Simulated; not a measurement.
The neptunium ion Np34+, 59 electrons, occupied as [Kr] 4d10 4f13.

Calculated with a radial shooting solver on a logarithmic mesh with Libxc functionals: Dirac Kohn-Sham, LDA (Slater exchange, Perdew-Wang correlation), spin-unpolarised, spherical densities, finite nucleus; open shells are shared between the two j in proportion to 2j + 1; Fermi nuclear charge, rms radius 5.7436 fm.

Energy parts (eV):
| part | energy |
|---|---|
| total | -769496.92 |
| kinetic | 948542.70 |
| electron-nucleus | -1925447.06 |
| Hartree | 219133.38 |
| exchange-correlation | -11725.94 |

Orbitals (lengths in bohr, moments of r in powers of bohr; r(max) is where P^2 peaks; r(90%) holds 90 % of the orbital's charge):
| orbital | occ. | eigenvalue (eV) | <r> | <r^2> | r(90%) | r(max) |
|---|---|---|---|---|---|---|
| 1s1/2 | 2 | -119757.4 | 0.01345 | 0.0002545 | 0.0249 | 0.007979 |
| 2s1/2 | 2 | -23343.15 | 0.05563 | 0.003738 | 0.0881 | 0.04780 |
| 2p1/2 | 2 | -22590.77 | 0.04493 | 0.002564 | 0.0762 | 0.03396 |
| 2p3/2 | 4 | -18551.82 | 0.05528 | 0.003726 | 0.0899 | 0.04303 |
| 3s1/2 | 2 | -6697.088 | 0.1447 | 0.02411 | 0.214 | 0.1348 |
| 3p1/2 | 2 | -6348.958 | 0.1357 | 0.02159 | 0.205 | 0.1246 |
| 3p3/2 | 4 | -5411.713 | 0.1542 | 0.02764 | 0.231 | 0.1425 |
| 3d3/2 | 4 | -4852.513 | 0.1327 | 0.02067 | 0.206 | 0.1094 |
| 3d5/2 | 6 | -4662.684 | 0.1382 | 0.02227 | 0.213 | 0.1141 |
| 4s1/2 | 2 | -2459.551 | 0.3105 | 0.1089 | 0.444 | 0.2980 |
| 4p1/2 | 2 | -2300.529 | 0.3077 | 0.1078 | 0.445 | 0.2933 |
| 4p3/2 | 4 | -2045.299 | 0.3420 | 0.1326 | 0.492 | 0.3270 |
| 4d3/2 | 4 | -1789.676 | 0.3354 | 0.1292 | 0.494 | 0.3133 |
| 4d5/2 | 6 | -1741.578 | 0.3451 | 0.1366 | 0.507 | 0.3227 |
| 4f5/2 | 5.57143 | -1407.325 | 0.3256 | 0.1223 | 0.497 | 0.2700 |
| 4f7/2 | 7.42857 | -1394.033 | 0.3301 | 0.1254 | 0.502 | 0.2740 |

The highest occupied level is 4f7/2 at -1394.0 eV. For comparison, the ionisation energy in NIST's Atomic Spectra Database is 1360 eV (theoretical). In exact Kohn-Sham theory the highest level is minus the ionisation energy; the functional's error, spin-orbit coupling or QED terms that a run lacks, the filling of open shells and the uncertainty of a tabulated value can all part the two. The electron density at the nucleus is 6.709e+06 e/bohr^3. Summed over all electrons, <r^2> = 4.359 bohr^2, which gives a Langevin (diamagnetic) susceptibility term of -3.45 x 10^-6 cm^3/mol.

Run on one thread of a shared host, so times are rough (Intel(R) Xeon(R) 6975P-C): 0.08 s of CPU time, 0.08 s wall, 13 iterations on 2189 mesh points.

Beside tabulated values, note that spin-unpolarised runs miss the spin-polarisation part of the exchange energy of open shells.
